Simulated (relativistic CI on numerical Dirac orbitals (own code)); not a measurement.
Radial Dirac CI calculation of Ni¹⁶⁺.

Command:

```sh
python run_levels.py task.json out
```

Input:

```
atom Ni  Z=28  charge=16  electrons=12
nucleus A=58  rms_radius_fm=3.7757
hamiltonian dirac-coulomb  breit=on  qed=on  c_scale=1
orbitals kli  potential=per-configuration
slater_scale 1
correlation none
mixing on
grid step=0.0125 r_max=6.2
scf mixing=2.5 start=green max_iterations=94 tolerance=2e-08 node_fill=0.05
configurations
  [Ne] 3s2
  [Ne] 3s 3p
  [Ne] 3p2
end
```

Output:

```
SCF 1: [Ne] 3s2
 iter      energy (Ha)   residual   last orbital (Ha)
    1     -1379.705747   2.93e+00    -27.89666
    2     -1286.047975   6.36e+00    -13.19689
    3     -1393.086866   2.65e-01    -21.03910
    4     -1393.178630   1.39e-01    -21.08458
    5     -1393.215691   3.84e-03    -20.83258
    6     -1393.215868   1.35e-03    -20.82362
    7     -1393.215805   5.02e-04    -20.82684
    8     -1393.215821   1.26e-05    -20.82576
    9     -1393.215822   2.68e-06    -20.82572
   10     -1393.215821   1.43e-07    -20.82573
   11     -1393.215821   2.68e-10    -20.82573
SCF 2: [Ne] 3s 3p
 iter      energy (Ha)   residual   last orbital (Ha)
    1     -1377.928710   2.94e+00    -27.05553
    2     -1281.117048   6.41e+00    -11.45981
    3     -1391.723221   2.67e-01    -19.68384
    4     -1391.806434   1.46e-01    -19.69272
    5     -1391.846012   6.25e-03    -19.42316
    6     -1391.846194   1.61e-03    -19.40737
    7     -1391.846148   6.30e-04    -19.41177
    8     -1391.846160   5.34e-05    -19.41038
    9     -1391.846161   1.25e-05    -19.41029
   10     -1391.846161   1.50e-07    -19.41026
   11     -1391.846161   4.60e-09    -19.41026
SCF 3: [Ne] 3p2
 iter      energy (Ha)   residual   last orbital (Ha)
    1     -1375.838501   2.98e+00    -27.05553
    2     -1274.622598   6.52e+00    -11.20023
    3     -1390.095676   2.71e-01    -19.64224
    4     -1390.167911   1.60e-01    -19.60227
    5     -1390.212989   1.19e-02    -19.32727
    6     -1390.213285   2.89e-03    -19.29520
    7     -1390.213244   9.28e-04    -19.30321
    8     -1390.213257   4.49e-06    -19.30093
    9     -1390.213257   4.45e-06    -19.30091
   10     -1390.213257   1.45e-07    -19.30092
   11     -1390.213257   1.73e-10    -19.30092
orbital energies (Ha): 1s -323.2438  2s -56.8725  2p1/2 -52.4438  2p3/2 -51.7827  3s -20.8257
configuration averages (Ha): Dirac-Coulomb, Breit, QED
  3s2                          -1393.215821    0.569080    0.407270
  3s 3p                        -1391.846161    0.570077    0.403120
  3p2                          -1390.213257    0.571231    0.398967
levels: no., configuration, term, J, E (cm-1), weight
   1 3s2                    1S   0                0.0  0.97
   2 3s 3p                  3P*  0           264917.7  1.00
   3 3s 3p                  3P*  1           273359.9  0.99
   4 3s 3p                  3P*  2           294149.1  1.00
   5 3s 3p                  1P*  1           426145.7  0.99
   6 3p2                    3P   0           632930.1  0.96
   7 3p2                    3P   1           647860.2  1.00
   8 3p2                    3P   2           661843.8  0.86
   9 3p2                    1D   2           702325.0  0.86
  10 3p2                    1S   0           780764.5  0.94
lowest total energy -1392.328795 Ha
end: converged
```

Against the reference input this run has: SCF mixing 2.5. The reference run ends at -1392.328795 Ha with Breit and QED terms. The iteration limit was 94 against 150. The change (SCF mixing 2.5) leaves the energy and the levels as they were.
